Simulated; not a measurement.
Ga2(mu-Cl)2(H)4 (Cl2Ga2H4), SMILES [Cl][GaH2].[Cl][GaH2] (of the two monomers; the molecule is their bridged dimer), neutral, multiplicity 1. Atoms are numbered in the order given.

```xyz
8

Ga     0.0000     1.7060     0.0031
Ga     0.0000    -1.7060     0.0031
Cl    -1.6896     0.0000    -0.0051
H      0.0000     2.3218    -1.4252
H      0.0000     2.3073     1.4376
Cl     1.6896     0.0000    -0.0051
H      0.0000    -2.3218    -1.4252
H      0.0000    -2.3073     1.4376
```
Charge 0, spin multiplicity 1.

The structure is a stationary point at B3LYP-D3(BJ)/def2-SVP. The isomer is the one that the SMILES or the coordinates give; other isomers of the formula were not compared.

Two levels are set side by side: PBE-D3(BJ)/def2-SVP and B3LYP-D3(BJ)/def2-SVP. Each level has its own optimised geometry; the coordinates shown are those of the second. Differences are taken from unrounded values.

| quantity | B3LYP-D3(BJ) |
|---|---|
| mean bond length (Å) | 1.978 |
| bond Ga1–Cl3 (Å) | 2.401 |
| bond Ga1–Cl6 (Å) | 2.401 |
| bond Ga2–Cl3 (Å) | 2.401 |
| bond Ga2–Cl6 (Å) | 2.401 |
| bond Ga1–H4 (Å) | 1.555 |
| bond Ga1–H5 (Å) | 1.555 |
| bond Ga2–H7 (Å) | 1.555 |
| bond Ga2–H8 (Å) | 1.555 |

Task: What does PBE-D3(BJ) give, and how far is it from B3LYP-D3(BJ)? (An estimate is asked for; the answer gives what the named calculation found.)

Result: 
```tsv
quantity	PBE-D3(BJ)	PBE-D3(BJ) minus B3LYP-D3(BJ)
mean bond length (Å)	1.980	0.002
bond Ga1–Cl3 (Å)	2.397	-0.004
bond Ga1–Cl6 (Å)	2.397	-0.004
bond Ga2–Cl3 (Å)	2.397	-0.004
bond Ga2–Cl6 (Å)	2.397	-0.004
bond Ga1–H4 (Å)	1.564	0.009
bond Ga1–H5 (Å)	1.564	0.009
bond Ga2–H7 (Å)	1.564	0.009
bond Ga2–H8 (Å)	1.564	0.009
```

On these quantities the two levels nearly agree.
